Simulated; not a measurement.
C8H8CuN2O2⁺, that is Cu(cat)(dadH) with one electron fewer. Charge 1, multiplicity 3. Geometry r2SCAN-D4/def2-SVP, that of the neutral doublet; atoms count from 1.

```xyz
21

Cu    0.171   -0.540    1.142
O    -1.318    0.188    0.105
C    -0.892    0.630   -1.029
C    -1.731    1.241   -1.999
C    -1.193    1.664   -3.203
C     0.191    1.502   -3.487
C     1.047    0.920   -2.567
C     0.542    0.480   -1.314
O     1.275   -0.049   -0.395
H    -2.793    1.354   -1.768
H    -1.841    2.126   -3.954
H     0.582    1.850   -4.448
H     2.114    0.793   -2.769
N     1.172   -2.039    1.950
C     1.046   -2.088    3.255
C     0.011   -1.253    3.805
N    -0.429   -0.307    3.009
H     1.982   -2.543    1.584
H     1.679   -2.714    3.899
H    -0.373   -1.414    4.821
H    -1.240    0.201    3.365
```

Single mean-field runs in def2-TZVP are fitted with def2-universal-jkfit.

Estimate the Mulliken populations from the PBE0/def2-TZVP orbitals of the program.


```
atom  charge (e)  spin (α − β)  d electrons
 Cu1        0.27          0.63         9.41
  O2       -0.39          0.29            –
  C3        0.36          0.22            –
  C4       -0.22         -0.05            –
  C5       -0.07          0.16            –
  C6       -0.07          0.16            –
  C7       -0.22         -0.05            –
  C8        0.36          0.22            –
  O9       -0.39          0.29            –
 H10        0.15          0.00            –
 H11        0.16         -0.01            –
 H12        0.16         -0.01            –
 H13        0.15          0.00            –
 N14       -0.18          0.05            –
 C15        0.06          0.02            –
 C16        0.06          0.02            –
 N17       -0.18          0.05            –
 H18        0.28          0.00            –
 H19        0.20          0.00            –
 H20        0.20          0.00            –
 H21        0.28          0.00            –
```
Mulliken values depend strongly on the basis.

Where does the spin sit?

Summed by element: Cu 0.63, O 0.59, C 0.70, H -0.01, N 0.10, of 2 unpaired in all. Largest on single atoms: Cu1 0.63, O2 0.29, O9 0.29.

And the Mayer bond orders between heavy atoms (over 0.3)?

Cu1–O2 0.70 (1.96 Å); Cu1–O9 0.70 (1.96 Å); Cu1–N14 0.59 (1.97 Å); Cu1–N17 0.59 (1.97 Å); O2–C3 1.25 (1.29 Å); C3–C4 1.32 (1.42 Å); C3–C8 1.09 (1.47 Å); C4–C5 1.56 (1.38 Å); C5–C6 1.24 (1.42 Å); C6–C7 1.56 (1.38 Å); C7–C8 1.32 (1.42 Å); C8–O9 1.25 (1.29 Å); N14–C15 1.85 (1.31 Å); C15–C16 1.06 (1.44 Å); C16–N17 1.85 (1.31 Å).
